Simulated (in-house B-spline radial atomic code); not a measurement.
# Fm3+: [Rn] 5f11

Computed with a radial B-spline atomic code at the basis-set limit: Dirac-Kohn-Sham BP86, spherical fractional occupations, Fermi nucleus of rms radius 5.88517 fm.

Z_r = [3n² - l(l+1)]/(2<r>); Z_e = n√(-2ε); the last column is Slater's effective charge. Values are occupation-weighted means over j. An effective charge above Z reflects the relativistic contraction of the inner shells.

```json
{"shell": "1s", "electrons": "2", "ε (eV)": "-142180", "<r> (bohr)": "0.01201", "Z_r": "124.92", "Z_e": "102.23", "Slater": "99.70"}
{"shell": "2s", "electrons": "2", "ε (eV)": "-27459", "<r> (bohr)": "0.04948", "Z_r": "121.26", "Z_e": "89.85", "Slater": "95.85"}
{"shell": "2p", "electrons": "6", "ε (eV)": "-22702", "<r> (bohr)": "0.04709", "Z_r": "106.18", "Z_e": "81.70", "Slater": "95.85"}
{"shell": "3s", "electrons": "2", "ε (eV)": "-7132.5", "<r> (bohr)": "0.1294", "Z_r": "104.32", "Z_e": "68.69", "Slater": "88.75"}
{"shell": "3p", "electrons": "6", "ε (eV)": "-5812.1", "<r> (bohr)": "0.1344", "Z_r": "93.01", "Z_e": "62.00", "Slater": "88.75"}
{"shell": "3d", "electrons": "10", "ε (eV)": "-4558.8", "<r> (bohr)": "0.1246", "Z_r": "84.25", "Z_e": "54.91", "Slater": "78.85"}
{"shell": "4s", "electrons": "2", "ε (eV)": "-1923.2", "<r> (bohr)": "0.2792", "Z_r": "85.97", "Z_e": "47.56", "Slater": "72.25"}
{"shell": "4p", "electrons": "6", "ε (eV)": "-1485.8", "<r> (bohr)": "0.3018", "Z_r": "76.21", "Z_e": "41.80", "Slater": "72.25"}
{"shell": "4d", "electrons": "10", "ε (eV)": "-1023.7", "<r> (bohr)": "0.315", "Z_r": "66.66", "Z_e": "34.70", "Slater": "60.85"}
{"shell": "4f", "electrons": "14", "ε (eV)": "-594.32", "<r> (bohr)": "0.3052", "Z_r": "58.97", "Z_e": "26.44", "Slater": "49.45"}
{"shell": "5s", "electrons": "2", "ε (eV)": "-464.47", "<r> (bohr)": "0.5674", "Z_r": "66.09", "Z_e": "29.21", "Slater": "42.35"}
{"shell": "5p", "electrons": "6", "ε (eV)": "-321.91", "<r> (bohr)": "0.6382", "Z_r": "57.19", "Z_e": "24.32", "Slater": "42.35"}
{"shell": "5d", "electrons": "10", "ε (eV)": "-166.61", "<r> (bohr)": "0.7434", "Z_r": "46.41", "Z_e": "17.50", "Slater": "28.85"}
{"shell": "6s", "electrons": "2", "ε (eV)": "-88.839", "<r> (bohr)": "1.242", "Z_r": "43.48", "Z_e": "15.33", "Slater": "12.90"}
{"shell": "6p", "electrons": "6", "ε (eV)": "-54.774", "<r> (bohr)": "1.536", "Z_r": "34.50", "Z_e": "12.04", "Slater": "12.90"}
{"shell": "5f", "electrons": "11", "ε (eV)": "-34.595", "<r> (bohr)": "1.066", "Z_r": "29.56", "Z_e": "7.97", "Slater": "18.50"}
```

The least bound orbital is 5f7/2 at -33.7 eV, while the most diffuse is 6p3/2 (<r> = 1.619 bohr against 1.079 bohr): energy order and size order differ.

Spin-orbit splittings of the orbital energies (j = l + 1/2 above j = l - 1/2 when positive): 2p 5848 eV, 3p 1377 eV, 3d 264.5 eV, 4p 373.6 eV, 4d 66.34 eV, 4f 18.42 eV, 5p 96.85 eV, 5d 14.36 eV, 6p 15.68 eV, 5f 2.087 eV.

For the 1s electron the small component carries 15.5 % of the norm, the zero-frequency Breit interaction raises the level by 688.2 eV, self-energy by 497 eV, and vacuum polarisation lowers it by 141.3 eV.

The calculation behind this needed 3 s on one thread (processor not recorded).
